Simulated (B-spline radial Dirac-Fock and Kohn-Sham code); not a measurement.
Atomic SCF run for Po

ΔSCF core binding energies without Breit or QED terms, calculated with a radial B-spline solver. Keys: rel is the Hamiltonian (dirac, or spin-free x2c and nr, where L3 and M5 stand for the whole 2p and 3d shells), method is hf or an exchange,correlation pair (spin-unpolarised, also for the hole states), nuc the nuclear model, radius_factor scales its radius, rmax is the box in bohr, h the logarithmic mesh step, order the B-spline order, points the quadrature points per cell, c_factor scales the speed of light, and damp, ndamp, maxit and tol steer the iteration. The run stops when the commutator error falls below 10·tol·max(1, Z/10), or the numerical noise floor, and the energy has settled to about 1e-8 Ha; the virial ratio is −V/T.

Input (task.json):

```json
{"items": [{"Z": 84, "q": 0, "cfg": [[1, 0, 2], [2, 0, 2], [2, 1, 6], [3, 0, 2], [3, 1, 6], [3, 2, 10], [4, 0, 2], [4, 1, 6], [4, 2, 10], [4, 3, 14], [5, 0, 2], [5, 1, 6], [5, 2, 10], [6, 0, 2], [6, 1, 4]], "A": 209, "rrms": 5.5628, "do": "settings", "holes": ["K", "L3", "M5"],
  "settings": [{"rel": "dirac", "method": "pbe,pbe", "nuc": "fermi", "radius_factor": 1.0, "rmax": 45.0, "h": 0.3, "order": 6, "points": 10, "c_factor": 1.0, "maxit": 60, "damp": 0.0, "ndamp": 3, "tol": 1e-08}]}]}
```

Command: `python xray2_run.py task.json out`

Ground-state iterations:

```
iter   energy (Ha)        error
   1   -22239.20571942  3.15e+00
   2   -22239.32172450  2.83e-01
   3   -22238.87800936  3.60e-01
   4   -22237.65475051  4.35e-01
   5   -22236.61826388  5.42e-01
   6   -22240.36182394  1.65e-02
   7   -22240.36827405  1.04e-02
   8   -22240.37145934  4.64e-04
   9   -22240.37146078  1.18e-04
  10   -22240.37146118  1.55e-05
  11   -22240.37146118  2.58e-07
```

The ground state converged in 11 iterations, with total energy -22240.37146 Ha, virial ratio 1.85225 and highest orbital energy -4.99 eV. ΔSCF binding energies: K (1s) 93702.8 eV, L3 (2p3/2) 13810.6 eV, M5 (3d5/2) 2670.3 eV.
